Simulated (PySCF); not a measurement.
A side-by-side comparison of computed properties.

First species: C5H11O2P.
SMILES with atom numbers: `[CH2:1]=[CH:2][P@@:3](=[O:4])([CH2:5][CH3:6])[CH2:7][OH:8]` (hydrogens: H9, H10 on C1; H11 on C2; H12, H13 on C5; H14, H15, H16 on C6; H17, H18 on C7; H19 on O8)

Second species: C5H9NOSi.
Atom-mapped SMILES: `[CH3:1][C:2](/[CH:3]=[N:4]\[SiH3:5])=[CH:6]/[CH:7]=[O:8]` (hydrogens: H9, H10, H11 on C1; H12 on C3; H13, H14, H15 on Si5; H16 on C6; H17 on C7)

Levels: PBE0/pcSseg-1 for dipole moment, HOMO energy, LUMO energy and HOMO–LUMO gap; GFN2-xTB for rotational constant A and rotational constant C. Geometries: GFN2-xTB. Each species is one conformer at its optimised geometry, gas phase, non-relativistic unless stated; the electronic structure was computed with PySCF and density fitting.

The conformers computed, where there is a choice (atom-mapped SMILES and torsion angles):
- `[CH2:1]=[CH:2][P@@:3](=[O:4])([CH2:5][CH3:6])[CH2:7][OH:8]`: C1–C2–P3–O4 -1°, C2–P3–C5–C6 -74°, C2–P3–C7–O8 175°, H–O8–C7–P3 -47°
- `[CH3:1][C:2](/[CH:3]=[N:4]\[SiH3:5])=[CH:6]/[CH:7]=[O:8]`: C1–C2–C3–N4 120°, C2–C6–C7–O8 177°

```tsv
property	column X	column Y
dipole moment	3.48 D	3.80 D
HOMO energy	-7.37 eV	-7.19 eV
LUMO energy	-0.80 eV	-2.17 eV
HOMO–LUMO gap	6.57 eV	5.02 eV
rotational constant A	1.971 GHz	1.730 GHz
rotational constant C	1.081 GHz	0.889 GHz
```

Which column belongs to which species?

Column X is the first species and column Y the second. The first has 19 atoms and 72 electrons, the second 17 and 68.

How does each property change from the first species to the second?

dipole moment +0.32 D; HOMO energy +0.18 eV; LUMO energy -1.37 eV; HOMO–LUMO gap -1.55 eV; rotational constant A -0.241 GHz; rotational constant C -0.192 GHz.

On the first: The dipole equals about 11.6 × 10⁻³⁰ C·m (1 D = 3.33564 × 10⁻³⁰ C·m).

On the second: The dipole equals about 12.7 × 10⁻³⁰ C·m (1 D = 3.33564 × 10⁻³⁰ C·m). A dipole of 3.80 D is allowed in C1, and pure rotational transitions are dipole-allowed.

Timing: of two timed runs behind this (PBE0/pcSseg-1 NMR shielding; inputs of 17 to 19 atoms), the shorter took 84 s of wall time and the longer 1.7 min, on one thread of AMD EPYC (where recorded). Some hosts were shared, so the times are rough.
